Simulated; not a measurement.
Species: Fr. Configuration: [Rn] 7s1.

Method: Dirac Kohn-Sham, Slater X-alpha with alpha = 0.719, spin-unpolarised, spherical densities, point nucleus; computed with a radial shooting solver on a logarithmic mesh with Libxc functionals.

Energy parts (eV):
total: -662305.21
kinetic: 790292.25
electron-nucleus: -1691796.67
Hartree: 251278.33
exchange: -12079.12

Orbitals (lengths in bohr, moments of r in powers of bohr; r(90%) holds 90 % of the orbital's charge):
orbital  occ.  eigenvalue (eV)  r(90%)
1s1/2       2        -101208.5  0.0272
2s1/2       2        -18507.22  0.0968
2p1/2       2        -17817.78  0.0843
2p3/2       4        -14905.59  0.0969
3s1/2       2        -4566.395   0.236
3p1/2       2        -4253.017   0.227
3p3/2       4        -3591.927   0.251
3d3/2       4        -3084.489   0.226
3d5/2       6        -2946.590   0.232
4s1/2       2        -1104.604   0.501
4p1/2       2        -965.9028   0.507
4p3/2       4        -798.2850   0.557
4d3/2       4        -574.1354   0.571
4d5/2       6        -542.9197   0.587
4f5/2       6        -249.3661   0.616
4f7/2       8        -241.6910   0.625
5s1/2       2        -221.3148    1.06
5p1/2       2        -170.1967    1.13
5p3/2       4        -133.9639    1.25
5d3/2       4         -60.2720    1.49
5d5/2       6         -55.2422    1.54
6s1/2       2         -28.0016    2.52
6p1/2       2         -15.2048    3.00
6p3/2       4         -10.5503    3.47
7s1/2       1          -1.8338    8.33

The highest occupied level is 7s1/2 at -1.834 eV. The density falls to 0.001 e/bohr^3 at r = 4.90 bohr.

Time and hardware: the calculation behind this took 0.27 s of wall time on one thread (processor not recorded).
